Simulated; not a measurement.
Reactions of `F[SiH2][SiH2]F`.

Gas-phase electronic energies from the program, PBE0-D4/def2-TZVP geometries. CBS: MP2 limit from def2 TZ/QZ plus the TZ coupled-cluster correction, frozen cores. This one scheme is used for every species. Functionals use def2-TZVPP. Open shells (•) are unrestricted, without spin–orbit coupling. One conformer a species, not always the lowest.

| reaction | CCSD(T)/CBS(def2) (kJ/mol) |
| --- | --- |
| `F[SiH2][SiH2]F` + `C=C[SiH3]` → `C=C[SiH2][SiH2]F` + `F[SiH3]` | -12 |
| `F[SiH2][SiH2]F` + `FCSS` → `FC[SiH2]F` + `F[SiH2]SS` | -93 |
| `F[SiH2][SiH2]F` + `C[SiH2]N` → `C[SiH2]N[SiH2]F` + `F[SiH3]` | -106 |
| `F[SiH2][SiH2]F` + `NBCN` → `N[SiH2][SiH2]F` + `NCBF` | 64 |
| `F[SiH2][SiH2]F` + `O[SiH](O)O` → `O[SiH](O)O[SiH2]F` + `F[SiH3]` | ? |
| `F[SiH2][SiH2]F` + `OCF` → `FCO[SiH2]F` + `F[SiH3]` | -125 |
| `F[SiH2][SiH2]F` + `[OH]`• → `F[SiH][SiH2]F`• + H₂O | ? |
| `F[SiH2][SiH2]F` + `BC(=C)O` → `BC(=C)O[SiH2]F` + `F[SiH3]` | -120 |
| `F[SiH2][SiH2]F` + `C=O` → `O=C[SiH2][SiH2]F` + H–F | ? |
| `F[SiH2][SiH2]F` + `F[SiH2]F` → `F[SiH2][SiH](F)F` + `F[SiH3]` | 6 |

(1) Fill in the missing values. (Estimate.)

Largest T1 diagnostic: 0.015, for `C=O`.

## Answers

(1) The calculation gave: `F[SiH2][SiH2]F` + `O[SiH](O)O` → `O[SiH](O)O[SiH2]F` + `F[SiH3]`: -149.9 kJ/mol; `F[SiH2][SiH2]F` + `[OH]`• → `F[SiH][SiH2]F`• + H₂O: -127.2 kJ/mol; `F[SiH2][SiH2]F` + `C=O` → `O=C[SiH2][SiH2]F` + H–F: +131.7 kJ/mol.

Wall-clock times of runs on species here (2 to 13 atoms): PBE0-D4/def2-TZVPP single point (26 runs), 0.15 to 15 s each; PBE0-D4/def2-TZVP vibrational analysis (22 runs), 0.8 s to 6.5 min each. They ran on 2 to 4 threads of various AMD EPYC, Arm Neoverse and Intel Xeon processors (where recorded). Some hosts were shared, and the program was a development build.
